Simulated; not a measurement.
All-electron atom: Tm2+ in [Xe] 4f13. Calculated with a radial shooting solver on a logarithmic mesh with Libxc functionals: Dirac Kohn-Sham, PBE, spin-unpolarised, spherical densities, finite nucleus; open shells fill j = l - 1/2 first; Fermi nuclear charge, rms radius 5.2256 fm.

Radial electron density D(r) = 4 pi r^2 rho(r):

| r (bohr) | D(r) (e/bohr) |
|---|---|
| 0.001106 | 6.756 |
| 0.001278 | 8.464 |
| 0.001464 | 10.44 |
| 0.001691 | 12.98 |
| 0.001937 | 15.87 |
| 0.002237 | 19.52 |
| 0.002563 | 23.61 |
| 0.00296 | 28.66 |
| 0.003391 | 34.16 |
| 0.003916 | 40.75 |
| 0.004486 | 47.65 |
| 0.005181 | 55.53 |
| 0.005936 | 63.33 |
| 0.006855 | 71.63 |
| 0.007854 | 79.10 |
| 0.009071 | 86.09 |
| 0.01039 | 91.32 |
| 0.012 | 94.87 |
| 0.01375 | 96.05 |
| 0.01575 | 95.11 |
| 0.01819 | 92.26 |
| 0.02084 | 88.75 |
| 0.02407 | 85.65 |
| 0.02758 | 84.87 |
| 0.03185 | 87.72 |
| 0.03649 | 94.30 |
| 0.04214 | 104.4 |
| 0.04828 | 114.5 |
| 0.05576 | 122.2 |
| 0.06388 | 123.8 |
| 0.07378 | 118.3 |
| 0.08452 | 108.5 |
| 0.09761 | 98.49 |
| 0.1118 | 94.63 |
| 0.1292 | 98.65 |
| 0.148 | 106.7 |
| 0.1709 | 111.7 |
| 0.1958 | 106.3 |
| 0.2261 | 89.24 |
| 0.2591 | 69.43 |
| 0.2968 | 55.51 |
| 0.3428 | 52.57 |
| 0.3927 | 57.70 |
| 0.4535 | 62.50 |
| 0.5196 | 60.07 |
| 0.6001 | 49.98 |
| 0.6875 | 37.74 |
| 0.794 | 26.76 |
| 0.9096 | 19.97 |
| 1.051 | 15.70 |
| 1.204 | 12.83 |
| 1.39 | 9.886 |
| 1.592 | 7.064 |
| 1.839 | 4.385 |
| 2.107 | 2.464 |
| 2.433 | 1.165 |
| 2.788 | 0.5032 |
| 3.22 | 0.1793 |
| 3.689 | 0.05909 |
| 4.26 | 0.01590 |
| 4.881 | 0.004081 |

D(r) has 4 maxima, at r = 0.0139, 0.0614, 0.171, 0.465 bohr, and minima at 0.0267, 0.112, 0.329 bohr, inside which lie 2.01, 11.14, 29.63 electrons.

Timing: the run behind this took 0.16 s of wall time on one thread (processor not recorded).
